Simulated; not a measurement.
Consider the ligand exchange at the Al–C bond: `[CH3][AlH][C]1(O)BC1` + HI → `[CH3][AlH][I]` + `OC1BC1`.

Computed with an electronic-structure code on PBE0-D4/def2-TZVP structures; ΔE is electronic, products minus reactants. CBS: MP2 limit from def2 TZ/QZ plus the TZ coupled-cluster correction, frozen cores. DFT in def2-TZVPP. B3LYP here is the variant with VWN-RPA as its local correlation; programs differ in this. Elements past krypton have def2 core potentials. For I outer-core shells are correlated without core-valence functions, which leaves a few kJ/mol of doubt a bond. One conformer a species, not always the lowest.

`[CH3][AlH][C]1(O)BC1`:

Z-matrix (Å, degrees):
```
C
B 1 1.550
Al 1 2.334 2 94.0
C 1 1.626 2 54.8 3 42.1
H 1 1.091 2 116.9 3 154.7
H 1 1.105 2 124.8 3 -61.7
H 2 1.184 1 141.9 3 157.5
C 3 1.948 1 106.5 2 -87.6
H 3 1.596 1 117.5 2 127.8
O 4 1.387 1 124.2 2 117.3
H 8 1.093 3 112.7 1 30.1
H 8 1.095 3 109.8 1 149.9
H 8 1.094 3 111.8 1 -91.9
H 10 0.964 4 108.9 1 93.4
```

HI:

```xyz
2

I     0.728    0.196    0.282
H    -0.728   -0.196   -0.282
```

`[CH3][AlH][I]`:

Cartesian coordinates in Å:
```
C -0.161 -0.785 0.549
Al 0.373 0.781 -0.464
I -1.271 1.892 -1.956
H 0.478 -1.638 0.296
H -1.200 -1.069 0.368
H -0.035 -0.605 1.622
H 1.816 1.424 -0.414
```

`OC1BC1`:

Cartesian coordinates in Å:
```
O -1.073 -0.415 1.273
C -0.374 -0.506 0.067
B 1.148 -0.424 0.024
C 0.320 0.708 -0.577
H -1.905 0.037 1.101
H -0.843 -1.135 -0.694
H 2.204 -0.790 0.416
H 0.409 1.622 0.013
H 0.115 0.902 -1.624
```

```csv
level,ΔE (kJ/mol),difference from CCSD(T)/CBS
PBE-D4,-129.3,19.0
r2SCAN-D4,-139.5,8.8
PBE0-D4,-143.9,4.4
B3LYP-D4,-145.5,2.8
ωB97X-V,-149.9,-1.6
ωB97M-V,-143.5,4.8
B2PLYP,-151.7,-3.4
PBE,-134.3,14.0
r2SCAN,-141.2,7.1
PBE0,-148.3,0.0
B3LYP,-153.3,-5.0
HF/def2-TZVPP,-195.9,-47.6
MP2/def2-TZVPP,-149.4,-1.1
SCS-MP2/def2-TZVPP,-153.6,-5.3
CCSD/def2-TZVPP,-152.4,-4.1
CCSD(T)/def2-TZVPP,-143.1,5.2
HF/def2-QZVPP,-194.7,-46.4
MP2/def2-QZVPP,-151.9,-3.6
SCS-MP2/def2-QZVPP,-156.4,-8.1
HF/CBS(def2),-194.5,-46.2
MP2/CBS(def2),-154.6,-6.3
CCSD/CBS(def2),-157.6,-9.3
CCSD(T)/CBS,-148.3,0
```

Largest T1 diagnostic among the species: 0.014.

The D4 term adds +7.7 kJ/mol with B3LYP and +4.4 kJ/mol with PBE0; it sums over pairs of atoms, weighted by their polarisabilities, and B3LYP, whose exchange is more repulsive, gets the larger term. From PBE to PBE0 (25 % exact exchange), in def2-TZVPP and without D4, ΔE moves by −14.0 kJ/mol. In def2-TZVPP, CCSD(T) changes the Hartree–Fock value by +52.8 kJ/mol (the triples alone add +9.3 kJ/mol) and MP2 changes it by +46.5 kJ/mol.

CCSD(T)/CBS has its own doubt, a few kJ/mol and more with outer-core shells, so smaller differences from it don't rank the levels.

Wall-clock times of runs on species here (2 to 14 atoms): PBE-D4/def2-TZVPP single point (4 runs), 0.4 to 3.1 s each on 2 to 4 threads; CCSD(T)/def2-QZVPP single point, 2.6 s on 2 threads; r2SCAN-D4/def2-TZVPP single point (4 runs), 0.8 to 4.9 s each on 2 to 4 threads; wB97M-V/def2-TZVPP single point (4 runs), 1.2 to 13 s each on 2 to 4 threads; MP2/def2-QZVPP single point (3 runs), 10 to 27 s each on 2 to 4 threads; PBE0-D4/def2-TZVP vibrational analysis (3 runs), 3.6 s to 1.7 min each on 2 threads. They ran on Arm Neoverse V1 or Intel Xeon Platinum 8488C (where recorded). Some hosts were shared, so the times are rough. The program was a development build.
